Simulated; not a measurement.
Consider the ligand exchange at the Si–Se bond: `O[SiH2][SiH2][SeH]` + `O=CO` → `O=CO[SiH2][SiH2]O` + H₂Se.

Gas-phase electronic energies from the program, PBE0-D4/def2-TZVP geometries. CCSD(T)/CBS adds triple-zeta CCSD(T) − MP2 to the extrapolated MP2 energy (def2 sets, frozen cores). This one scheme is used for every species. DFT in def2-TZVPP. For Se outer-core shells are correlated without core-valence functions, which leaves a few kJ/mol of doubt a bond. Scalar relativity is left out up to krypton. One conformer a species, not always the lowest.

```
             level  ΔE (kJ/mol)  difference from CCSD(T)/CBS
            PBE-D4         -9.7                         12.4
           PBE0-D4        -11.7                         10.4
           ωB97M-V        -24.9                         -2.8
            r2SCAN        -19.9                          2.2
     HF/def2-TZVPP        -34.5                        -12.4
    MP2/def2-TZVPP        -20.9                          1.2
SCS-MP2/def2-TZVPP        -26.0                         -3.9
    MP2/def2-QZVPP        -19.5                          2.6
SCS-MP2/def2-QZVPP        -24.6                         -2.5
      HF/CBS(def2)        -36.7                        -14.6
       CCSD(T)/CBS        -22.1                            0
```

Largest T1 diagnostic among the species: 0.016.

In def2-TZVPP, CCSD(T) changes the Hartree–Fock value by +8.7 kJ/mol (the triples alone add +1.3 kJ/mol) and MP2 changes it by +13.6 kJ/mol.

CCSD(T)/CBS has its own doubt, a few kJ/mol and more with outer-core shells, so smaller differences from it don't rank the levels.

Wall times of runs on species here (3 to 12 atoms): PBE-D4/def2-TZVPP single point (4 runs), 0.8 to 2.2 s each on 2 to 4 threads, plus one NVIDIA H100 GPU for one of the runs; CCSD(T)/def2-QZVPP single point (2 runs), 7.5 s to 8 min each on 2 threads. They ran on various AMD EPYC and Intel Xeon processors. The hosts and some GPUs were shared with other jobs. The program was a development build.
